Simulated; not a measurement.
Species: neutral magnesium. Configuration: [He] 2s1.75 2p6 3s2 3p0.25 (fractional occupations, a model configuration). Calculated with a radial shooting solver on a logarithmic mesh with Libxc functionals: non-relativistic Kohn-Sham, PBE, spin-polarised, spherical densities, point nucleus; open shells are filled with parallel spins first.

Unscreened Slater integrals over Kohn-Sham orbitals (cm^-1). They are taken over the spin-up orbitals.

integral    value
F0(3p,3p)   47146
F2(3p,3p)   23244
F0(3p,3s)   54384
G1(3p,3s)   32838
F0(3p,2p)   65325
F2(3p,2p)  6755.5
G0(3p,2p)  2582.9
G2(3p,2p)  2374.7
F0(3p,2s)   65139
G1(3p,2s)  2064.4
F0(3s,3s)   66179
F0(3s,2p)   88750
G1(3s,2p)  4887.5
F0(3s,2s)   88563
G0(3s,2s)  3802.6
F0(2p,2p)  298990
F2(2p,2p)  135470
F0(2p,2s)  291750
G1(2p,2s)  175250
F0(2s,2s)  287800

Derived for the open shells (J is the average intra-shell exchange parameter used in DFT+U). 3p: J = F2/5 = 4649 cm^-1.

Cost: the run behind this needed 0.16 s on one thread (processor not recorded).
